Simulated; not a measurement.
Reactions of `C[O][Ga]([NH2])[Cl]`.

Calculated with an electronic-structure code (gas phase, PBE0-D4/def2-TZVP geometries, no zero-point term in ΔE). CCSD(T)/CBS is the MP2 limit (def2-TZVPP, def2-QZVPP) plus CCSD(T) − MP2 in def2-TZVPP, frozen cores. This one scheme is used for every species. Functionals use def2-TZVPP. For Ga, Se outer-core shells are correlated without core-valence functions, which leaves a few kJ/mol of doubt a bond. Scalar relativity is left out up to krypton. One conformer a species, not always the lowest.

```tsv
reaction	MP2/CBS(def2) (kcal/mol)	ωB97X-V (kcal/mol)	ωB97M-V (kcal/mol)	B2PLYP (kcal/mol)	CCSD(T)/CBS(def2) (kcal/mol)
`C[O][Ga]([NH2])[Cl]` + `C[SiH](F)[SeH]` → `C[O][Ga]([CH3])[Cl]` + `N[SiH](F)[SeH]`	-3.9	-3.5	-4.3	-4.0	-3.9
`C[O][Ga]([NH2])[Cl]` + H₂S → `C[O][Ga]([SH])[Cl]` + NH₃	-12.3	-11.8	-12.3	-12.1	-11.9
`C[O][Ga]([NH2])[Cl]` + CH₃NH₂ → `C[NH][Ga]([NH2])[Cl]` + CH₃OH	3.2	4.6	4.4	5.0	3.4
`C[O][Ga]([NH2])[Cl]` + H₂O → `C[O][Ga]([NH2])[OH]` + HCl	17.1	16.5	16.9	16.0	16.7
`C[O][Ga]([NH2])[Cl]` + H–F → `C[O][Ga]([F])[Cl]` + NH₃	-5.7	-9.5	-9.0	-9.8	-6.5
```

Largest T1 diagnostic: 0.014, for `C[O][Ga]([F])[Cl]`.

Wall-clock times of runs on species here (2 to 11 atoms): PBE0-D4/def2-TZVPP single point (15 runs), 0.15 to 7.5 s each; PBE0-D4/def2-TZVP vibrational analysis (14 runs), 0.8 s to 3.4 min each. They ran on 2 to 4 threads of various AMD EPYC and Arm Neoverse processors (where recorded). Some hosts were shared, and the program was a development build.
